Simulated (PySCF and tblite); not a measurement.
Results of a calculation; reference values are marked as such.
C₇H₁₀O, numbered as in [CH2:1]=[CH:2]/[C:3]([CH3:4])=[C:5](\[CH3:6])[CH:7]=[O:8].

First level. The ensemble was built from 90 distance-geometry starts (ETKDG and KDG, MMFF94s, GFN2-xTB) and rests on GFN2-xTB geometries. Free energies are CAM-B3LYP-D3(BJ)/pcSseg-1 (IEF-PCM, acetone) single points with GFN2-xTB rigid-rotor and vibrational terms (modes under about 100 cm⁻¹ blended into free rotors). Symmetry numbers and mirror images are counted. Conformers within 2.5 kcal/mol (GFN2-xTB free energy) were kept, 6 at most. GIAO shieldings: CAM-B3LYP/pcSseg-1 (IEF-PCM, acetone). Shifts are against TMS (¹H), TMS (¹³C) at the same level; of two unlike H on one atom, a is the less shielded. (PySCF 2.14, tblite 0.8.)

It gives, at 298.15 K, with 4 conformers (largest weight 98 %): ¹H: 10.41 (H7, 1H), 7.34 (H2, 1H), 6.23 (H1a, 1H), 6.12 (H1b, 1H), 2.51 (H4, 3H), 1.95 (H6, 3H) ppm. ¹³C: 203.8 (C7), 167.0 (C3), 150.1 (C2), 140.9 (C5), 134.6 (C1), 15.1 (C4), 10.6 (C6) ppm.

Second level: GFN2-xTB geometries, energies PBE-D3(BJ)/pcSseg-1 (IEF-PCM, acetonitrile), shieldings PBE/pcSseg-1 (IEF-PCM, acetonitrile), on up to 6 of the same conformers.

Task: How do the averaged shifts change?

Result: 
| signal | first | second | change (ppm) |
| --- | --- | --- | --- |
| H1a | 6.23 | 6.30 | 0.07 |
| H1b | 6.12 | 6.10 | -0.01 |
| H2 | 7.34 | 7.51 | 0.17 |
| H4 | 2.51 | 2.56 | 0.05 |
| H6 | 1.95 | 1.92 | -0.02 |
| H7 | 10.41 | 10.69 | 0.28 |
| C1 | 134.6 | 130.6 | -3.9 |
| C2 | 150.1 | 147.9 | -2.2 |
| C3 | 167.0 | 161.5 | -5.5 |
| C4 | 15.1 | 15.2 | 0.1 |
| C5 | 140.9 | 138.1 | -2.8 |
| C6 | 10.6 | 11.3 | 0.7 |
| C7 | 203.8 | 194.0 | -9.9 |

The largest weight becomes 99 %.

Shifts are unscaled: against experiment ¹³C can be off by 15 ppm or more and ¹H by 0.8 ppm.

Time and hardware: of two timed runs behind this (inputs of 18 atoms), the shorter took 90 s of wall time and the longer 2.5 min, on one thread of Arm Neoverse V1. The hosts were shared, so the times are rough.
